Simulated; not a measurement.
Task: All-electron atom: Db in [Rn] 5f14 6d3 7s2. Calculated with a radial shooting solver on a logarithmic mesh with Libxc functionals: Dirac Kohn-Sham, LDA (Slater exchange, Perdew-Wang correlation), spin-unpolarised, spherical densities, point nucleus; open shells fill j = l - 1/2 first. Some entries of the table are withheld. Estimate them.

orbital,occ.,eigenvalue (Ry),r(max) (bohr),<1/r> (bohr^-1)
1s1/2,2,-11884.49,0.006171,161.8
2s1/2,2,-2341.585,0.03897,42.28
2p1/2,2,-2265.251,0.02652,42.01
2p3/2,4,-1707.735,0.03736,26.60
3s1/2,2,-614.8862,0.1113,15.00
3p1/2,2,-580.6299,0.1021,14.85
3p3/2,4,-447.7831,0.1233,10.74
3d3/2,4,-397.3139,0.09369,10.65
3d5/2,6,-372.9344,0.09904,9.959
4s1/2,2,-168.4466,0.2465,6.406
4p1/2,2,-152.5403,0.2416,6.274
4p3/2,4,-115.6759,0.2811,4.868
4d3/2,4,-91.65252,0.2673,4.701
4d5/2,6,-85.34393,0.2779,4.456
4f5/2,6,-53.67376,0.2294,4.232
4f7/2,8,-51.87165,0.2339,4.140
5s1/2,2,-40.36648,0.4962,2.934
5p1/2,2,-33.63065,0.5044,2.813
5p3/2,4,-23.60373,0.5815,2.266
5d3/2,4,-14.02901,0.6088,2.051
5d5/2,6,-12.57478,0.6321,1.949
6s1/2,2,-6.10806,1.022,(1)
6p1/2,2,-3.98676,(2),1.107
6p3/2,4,-2.31674,(3),0.8673
5f5/2,6,-1.76941,0.7164,1.484
5f7/2,8,-1.52433,0.7317,1.439
7s1/2,2,-0.46565,2.644,0.4027
6d3/2,3,-0.25029,1.777,0.5365
6d5/2,0,-0.17061,1.922,0.4821

Result: 
(1) 6s1/2 <1/r> (bohr^-1): 1.234
(2) 6p1/2 r(max) (bohr): 1.095
(3) 6p3/2 r(max) (bohr): 1.312

The calculation behind this took 0.26 s on one thread (processor not recorded).
